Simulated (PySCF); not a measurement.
Isomers of C2H11GeNSi.

All values: PBE0/pcSseg-1 (PySCF) at PBE0-D3(BJ)/def2-SVP geometries, gas phase, one conformer each. The calculation is non-relativistic, for germanium too.

Problem. Rank by the lowest IAO charge on any atom, highest value first.
A. `[CH3:1][GeH2:2][CH2:3][SiH2:4][NH2:5]` with C1–Ge2–C3–Si4 50°, Ge2–C3–Si4–N5 42°, C3–Si4–N5–H 65° and -78°
B. `[CH3:1][NH:2][SiH2:3][CH2:4][GeH3:5]` with C1–N2–Si3–C4 172°, N2–Si3–C4–Ge5 58°
C. `[CH3:1][SiH:2]([CH3:3])[NH:4][GeH3:5]` with C1–Si2–N4–Ge5 -146°

Solution. B (-0.796 e), A (-0.837 e), C (-0.902 e).

All values together:

```
                 SMILES  μ (D)  HOMO (eV)  LUMO (eV)  lowest IAO charge (e)  highest IAO charge (e)  lowest Hirshfeld charge (e)  highest Hirshfeld charge (e)
    CN[SiH2][CH2][GeH3]   0.60      -6.64       0.71             -0.796 (C)             +0.889 (Si)                   -0.246 (N)                   +0.350 (Si)
[CH3][GeH2][CH2][SiH2]N   0.91      -7.21       0.54             -0.837 (N)             +0.887 (Si)                   -0.318 (N)                   +0.360 (Si)
     CC[SiH2][NH][GeH3]   0.55      -7.08       0.45             -0.898 (N)             +0.886 (Si)                   -0.337 (N)                +0.354 (Si/Ge)
    C[SiH](C)[NH][GeH3]   0.64      -6.97       0.64             -0.902 (N)             +1.057 (Si)                   -0.338 (N)                   +0.389 (Si)
```

Conformers: `[CH3:1][NH:2][SiH2:3][CH2:4][GeH3:5]` with C1–N2–Si3–C4 172°, N2–Si3–C4–Ge5 58°; `[CH3:1][GeH2:2][CH2:3][SiH2:4][NH2:5]` with C1–Ge2–C3–Si4 50°, Ge2–C3–Si4–N5 42°, C3–Si4–N5–H 65° and -78°; `[CH3:1][CH2:2][SiH2:3][NH:4][GeH3:5]` with C1–C2–Si3–N4 180°, C2–Si3–N4–Ge5 -27°; `[CH3:1][SiH:2]([CH3:3])[NH:4][GeH3:5]` with C1–Si2–N4–Ge5 -146°.

Run times: 4 timed runs behind this (PBE0/pcSseg-1 NMR shielding; inputs of 16 atoms) took 24 to 39 s of wall time each, on one thread of Arm Neoverse V1 or Arm Neoverse V2. The hosts were shared, so the times are rough.
